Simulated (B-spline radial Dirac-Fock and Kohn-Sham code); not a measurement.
Hs¹¹⁺: eigenvalues, ΔSCF and the reference

System: Hs¹¹⁺, configuration [Rn] 5f11 (tabulated as the ground configuration, which this calculation does not bear out).

The density-functional columns are spherical, spin-unpolarised Dirac-Kohn-Sham results without Breit or QED terms: −ε is minus the orbital energy of the initial state and ΔSCF the difference of two total energies. The reference in the last column comes from Dirac-Fock energy differences between relaxed states, corrected for Breit and QED terms. All numbers are from a radial B-spline solver, in eV; a selection of levels is shown. The Kohn-Sham columns are given as differences from the reference. For the 1s level of heavy atoms much of the gap between ΔSCF and the reference is the Breit and QED part, -1318.7 eV here; for other levels the error of the functional can be larger.

| level | LDA −ε − DF | LDA ΔSCF − DF | Dirac-Fock |
| --- | --- | --- | --- |
| K | +306.6 | +1344.8 | 173234.6 |
| L1 | -178.9 | +30.3 | 34970.6 |
| L2 | -60.1 | +222.5 | 33912.5 |
| L3 | -165.1 | +26.1 | 25195.6 |
| M1 | -142.6 | -76.5 | 9502.7 |
| M2 | -106.7 | -34.0 | 9011.1 |
| M3 | -116.9 | -59.0 | 6906.5 |
| M4 | -89.7 | -19.8 | 6160.4 |
| M5 | -95.3 | -29.7 | 5787.8 |
| N1 | -90.2 | -59.3 | 2837.8 |
| N2 | -75.8 | -44.4 | 2603.3 |
| N3 | -74.5 | -47.2 | 2007.9 |
| N4 | -57.5 | -29.6 | 1645.7 |
| N5 | -57.2 | -30.2 | 1545.7 |
| O1 | -41.1 | -23.5 | 862.9 |
| O2 | -33.8 | -16.5 | 759.2 |
| O3 | -36.8 | -21.1 | 594.8 |
| O4 | -24.7 | -9.6 | 440.9 |
| O5 | -24.8 | -10.1 | 416.4 |
| O6,7 | -11.5 | +1.8 | 233.8 |
| P1 | -14.9 | -3.8 | 290.6 |
| P2 | -9.0 | +1.6 | 249.5 |
| P3 | -7.6 | +1.8 | 208.7 |
